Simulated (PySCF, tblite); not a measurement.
Isomers of C3H6N2Si. Level: GFN2-xTB in tblite, geometry and Hessian alike; calculated harmonic values, unscaled, isolated species. Against measured fundamentals such values can be off by several per cent, at times by over 20. Modes of hydrogen on silicon can be 10 to 20 % off. One conformer each.

Electronic energies: PBE0/pcSseg-1 single points on the GFN2-xTB geometries (PySCF, gas phase).

```tsv
SMILES	electronic energy, lowest = 0 (kcal/mol)
N#C[SiH]1CNC1	25.9
C/C=N\[SiH2]C#N	8.5
[SiH3]n1cccn1	3.5
C#C[Si@H](N)N=C	25.1
C=C(C#N)[SiH2]N	7.6
[SiH3]c1c[nH]cn1	0.0
[SiH3]c1cn[nH]c1	9.8
```

Q: How do GFN2-xTB zero-point energies change the relative energies?

A: 
```
          SMILES  ZPE (kcal/mol)  of it from modes above 1550 cm⁻¹  electronic (kcal/mol)  with ZPE, lowest = 0 (kcal/mol)  lowest mode (cm⁻¹)  rings
[SiH3]c1c[nH]cn1            51.9                              23.6                    0.0                              0.0                  44      1
   [SiH3]n1cccn1            52.0                              23.4                    3.5                              3.5                  27      1
 C=C(C#N)[SiH2]N            51.2                              30.9                    7.6                              6.9                  31      0
 C/C=N\[SiH2]C#N            51.5                              29.5                    8.5                              8.0                  35      0
[SiH3]c1cn[nH]c1            52.1                              23.6                    9.8                             10.0                   8      1
 C#C[Si@H](N)N=C            51.1                              32.0                   25.1                             24.3                  72      0
   N#C[SiH]1CNC1            53.9                              28.2                   25.9                             27.9                  78      1
```

The zero-point energies span 2.8 kcal/mol, from `C#C[Si@H](N)N=C` to `N#C[SiH]1CNC1`. The order is unchanged.

Q: And how do the electronic energies of GFN2-xTB itself compare?

A: `[SiH3]c1c[nH]cn1` 9.8; `[SiH3]n1cccn1` 0.0; `C=C(C#N)[SiH2]N` 43.9; `C/C=N\[SiH2]C#N` 40.0; `[SiH3]c1cn[nH]c1` 20.8; `C#C[Si@H](N)N=C` 61.7; `N#C[SiH]1CNC1` 72.6 kcal/mol, lowest = 0. Against the energies above, taken from the same isomer `[SiH3]c1c[nH]cn1`, the largest difference is 36.9 kcal/mol.

Q: What do entropy and thermal enthalpy add at 298.15 K and 1 bar (rigid rotor, harmonic oscillator, one conformer each)?

A: 
```
          SMILES  point group  symmetry number  S (cal/(mol K))  H − H(0) (kcal/mol)  ZPE + H − H(0) − TS (kcal/mol)
[SiH3]c1c[nH]cn1           Cs                1             81.1                 4.73                            32.5
   [SiH3]n1cccn1           Cs                1             82.0                 4.72                            32.2
 C=C(C#N)[SiH2]N           C1                1             88.7                 5.77                            30.5
 C/C=N\[SiH2]C#N           C1                1             89.3                 5.74                            30.6
 C#C[Si@H](N)N=C           C1                1             91.5                 6.26                            30.1
   N#C[SiH]1CNC1           Cs                1             83.1                 5.07                            34.2
```

Not tabulated: `[SiH3]c1cn[nH]c1` (lowest mode only 8 cm⁻¹).

Wall time of the runs with 12 atoms in the input: PBE0/pcSseg-1 NMR shielding in PySCF (7 runs), 15 to 32 s each. They ran on one thread of various Arm Neoverse and Intel Xeon processors. Each time covers all that its run computed. The hosts were shared with other jobs.
